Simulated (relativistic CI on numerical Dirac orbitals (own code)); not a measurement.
# Electric-dipole transitions in Rn⁶⁷⁺

These numbers are calculated, not measured: Dirac-Coulomb-Breit CI, orbitals from a KLI potential per configuration, model QED (radiative potential, 1s self-energy scaled to tabulated hydrogen-like ionisation energies), unscaled Slater integrals (own radial code, finite nucleus).

Configuration list (outside the closed core [Ne]): 3s2.3p6.3d, 3s2.3p5.3d2, 3s.3p6.3d2, 3s2.3p6.4s, 3s2.3p6.4p, 3s2.3p6.4d, 3s2.3p5.3d.4s, 3s2.3p6.4f, 3s2.3p5.3d.4p, 3s2.3p5.3d.4d, 3s2.3p5.3d.4f, 3s.3p6.3d.4s, 3p6.3d2.4p, 3s.3p6.3d.4p, 3s2.3p6.5s, 3s.3p6.3d.4d, 3s2.3p6.5p, 3s.3p6.3d.4f, 3s2.3p6.5d, 3s2.3p6.5f, 3s2.3p6.5g, 3p6.3d3, 3p5.3d4, 3p5.3d3.4s, 3p6.3d2.4s, 3p5.3d2.4s2, 3p6.3d2.4d, 3p5.3d3.4d, 3p5.3d2.4s.4d. Double excitations out of closed p, d and f shells are left out; levels of such configurations are missing from the list, as are those of other unlisted configurations, and high levels can miss mixing partners. These lack a partner that the ground configuration has and come out too high: 3s2.3p5.3d.4p, 3s2.3p5.3d.4f.

```
λ vac (nm)                      Lower                        Upper   A (s⁻¹)  E lower (10³ cm⁻¹)  E upper (10³ cm⁻¹)
   0.31332      3s2.3p6.3d 2D_5/2 [2]  3s2.3p5.3d.4d 2F°_7/2 [391]  8.60e+13              1258.5             33174.8
   0.31426      3s2.3p6.3d 2D_5/2 [2]  3s2.3p5.3d.4d 2D°_5/2 [385]  1.09e+14              1258.5             33078.8
   0.31463      3s2.3p6.3d 2D_3/2 [1]  3s2.3p5.3d.4d 2P°_1/2 [292]  3.54e+14                 0.0             31783.4
   0.31482      3s2.3p6.3d 2D_3/2 [1]  3s2.3p5.3d.4d 2D°_3/2 [291]  2.96e+14                 0.0             31764.3
   0.31484      3s2.3p6.3d 2D_5/2 [2]  3s2.3p5.3d.4d 2F°_7/2 [377]  2.64e+14              1258.5             33020.6
   0.31490      3s2.3p6.3d 2D_3/2 [1]  3s2.3p5.3d.4d 2F°_5/2 [290]  3.19e+14                 0.0             31756.4
   0.31492      3s2.3p6.3d 2D_5/2 [2]  3s2.3p5.3d.4d 2P°_3/2 [374]  3.58e+14              1258.5             33012.8
   0.31569      3s2.3p6.3d 2D_5/2 [2]  3s2.3p5.3d.4d 2F°_5/2 [365]  1.27e+14              1258.5             32934.7
   0.31579      3s2.3p6.3d 2D_5/2 [2]  3s2.3p5.3d.4d 2D°_5/2 [362]  8.05e+13              1258.5             32925.0
   0.33052    3s2.3p5.3d2 4D°_3/2 [3]   3s2.3p5.3d.4f 4F_5/2 [343]  2.71e+14              2496.7             32752.4
   0.33056      3s2.3p6.3d 2D_3/2 [1]     3s2.3p6.4f 2F°_5/2 [247]  3.56e+14                 0.0             30251.4
   0.33058    3s2.3p5.3d2 4F°_5/2 [5]   3s2.3p5.3d.4f 2G_7/2 [350]  3.80e+14              2566.5             32816.3
   0.33075    3s2.3p5.3d2 2G°_7/2 [6]   3s2.3p5.3d.4f 2G_7/2 [350]  9.81e+13              2582.3             32816.3
   0.33091    3s2.3p5.3d2 2G°_7/2 [6]   3s2.3p5.3d.4f 2H_9/2 [348]  5.57e+14              2582.3             32802.1
   0.33094    3s2.3p5.3d2 4D°_1/2 [4]   3s2.3p5.3d.4f 4F_3/2 [342]  4.68e+14              2532.6             32749.9
   0.33128    3s2.3p5.3d2 4F°_5/2 [5]   3s2.3p5.3d.4f 4F_5/2 [343]  1.86e+14              2566.5             32752.4
   0.33130    3s2.3p5.3d2 4D°_3/2 [3]   3s2.3p5.3d.4f 4F_3/2 [335]  1.53e+14              2496.7             32681.1
   0.33133    3s2.3p5.3d2 4D°_3/2 [3]   3s2.3p5.3d.4f 2D_5/2 [334]  1.61e+14              2496.7             32677.8
   0.33164    3s2.3p5.3d2 2G°_7/2 [6]   3s2.3p5.3d.4f 2F_7/2 [340]  1.38e+14              2582.3             32735.1
   0.33260    3s2.3p5.3d2 2P°_3/2 [7]   3s2.3p5.3d.4f 2P_3/2 [357]  3.57e+14              2823.6             32889.4
   0.33263    3s2.3p5.3d2 2P°_3/2 [7]   3s2.3p5.3d.4f 2D_5/2 [356]  3.21e+14              2823.6             32887.4
   0.34264      3s2.3p6.3d 2D_5/2 [2]     3s2.3p6.4f 2F°_7/2 [249]  3.75e+14              1258.5             30443.3
   0.34308    3s2.3p5.3d2 4G°_9/2 [9]  3s2.3p5.3d.4f 2H_11/2 [354]  2.98e+14              3731.4             32879.4
   0.34347   3s2.3p5.3d2 4F°_7/2 [10]   3s2.3p5.3d.4f 4F_9/2 [355]  2.76e+14              3769.0             32884.0
   0.34348   3s2.3p5.3d2 4D°_3/2 [11]   3s2.3p5.3d.4f 2F_5/2 [363]  2.42e+14              3812.3             32926.1
   0.34361    3s2.3p5.3d2 4D°_5/2 [8]   3s2.3p5.3d.4f 4F_7/2 [347]  2.56e+14              3693.6             32796.3
   0.34373   3s2.3p5.3d2 4P°_5/2 [12]   3s2.3p5.3d.4f 4D_7/2 [361]  2.50e+14              3827.8             32920.5
   0.34373   3s2.3p5.3d2 2G°_7/2 [14]   3s2.3p5.3d.4f 2G_9/2 [366]  1.85e+14              3854.7             32947.4
   0.34396  3s2.3p5.3d2 2H°_11/2 [13]  3s2.3p5.3d.4f 2I_13/2 [360]  2.76e+14              3837.4             32911.0
   0.34438   3s2.3p5.3d2 4S°_3/2 [19]   3s2.3p5.3d.4f 4P_5/2 [381]  2.13e+14              4022.0             33060.1
   0.34446   3s2.3p5.3d2 2F°_7/2 [16]   3s2.3p5.3d.4f 4G_9/2 [371]  2.52e+14              3966.8             32997.7
   0.34463   3s2.3p5.3d2 2G°_9/2 [18]  3s2.3p5.3d.4f 4H_11/2 [378]  2.64e+14              4013.9             33030.8
   0.34463   3s2.3p5.3d2 4D°_5/2 [17]   3s2.3p5.3d.4f 4D_7/2 [373]  1.66e+14              3984.5             33001.3
   0.34735   3s2.3p5.3d2 2F°_5/2 [21]   3s2.3p5.3d.4f 2G_7/2 [380]  1.82e+14              4268.0             33057.5
   0.37064      3s2.3p6.3d 2D_5/2 [2]  3s2.3p5.3d.4s 2F°_7/2 [202]  5.01e+13              1258.5             28239.1
    1.1403      3s2.3p6.3d 2D_3/2 [1]     3s2.3p5.3d2 2D°_3/2 [34]  1.90e+13                 0.0              8769.4
    1.1440      3s2.3p6.3d 2D_5/2 [2]     3s2.3p5.3d2 2P°_3/2 [42]  1.25e+13              1258.5             10000.0
    1.1525      3s2.3p6.3d 2D_5/2 [2]     3s2.3p5.3d2 2F°_7/2 [41]  1.09e+13              1258.5              9935.0
    1.1566      3s2.3p6.3d 2D_5/2 [2]     3s2.3p5.3d2 2D°_5/2 [40]  1.24e+13              1258.5              9904.3
    1.2313  3s2.3p5.3d2 2H°_11/2 [13]       3s.3p6.3d2 2G_9/2 [54]  1.02e+13              3837.4             11958.7
    1.2369    3s2.3p5.3d2 2G°_7/2 [6]       3s.3p6.3d2 4F_5/2 [44]  1.12e+13              2582.3             10666.8
    1.2399    3s2.3p5.3d2 4G°_9/2 [9]       3s.3p6.3d2 4F_7/2 [51]  9.97e+12              3731.4             11796.7
    2.3369      3s2.3p6.3d 2D_5/2 [2]     3s2.3p5.3d2 2D°_5/2 [30]  2.57e+12              1258.5              5537.6
    2.3430      3s2.3p6.3d 2D_3/2 [1]     3s2.3p5.3d2 2F°_5/2 [21]  2.27e+12                 0.0              4268.0
    2.3780      3s2.3p6.3d 2D_3/2 [1]     3s2.3p5.3d2 2D°_3/2 [20]  1.85e+12                 0.0              4205.3
```

Terms are leading LS components. Brackets give the number of a level in order of energy, since labels repeat. The list gives strong lines, with weight on those to low levels, without lines whose two gauges differ by over a factor of 2.5, among the lowest 400 of 2758 levels, so that lines to higher ones, which can be the strongest, are missing. Levels whose partners in the same complex of configurations lie outside the list can be far off, and so can their lines. Rates are taken at the computed energies, electric ones in the length gauge.

At this charge energies of transitions that change n are usually good to better than 1 %, and those within a shell (Δn = 0) to a few per cent.

LS names give the leading component of a level, which can be under half, so a name can repeat, a term be missing and a line seem to break the LS rules.

Run time: the run behind this took 2.2 s (wall time) on one thread of Intel Xeon 6975P-C (Granite Rapids). The host was shared with other jobs.
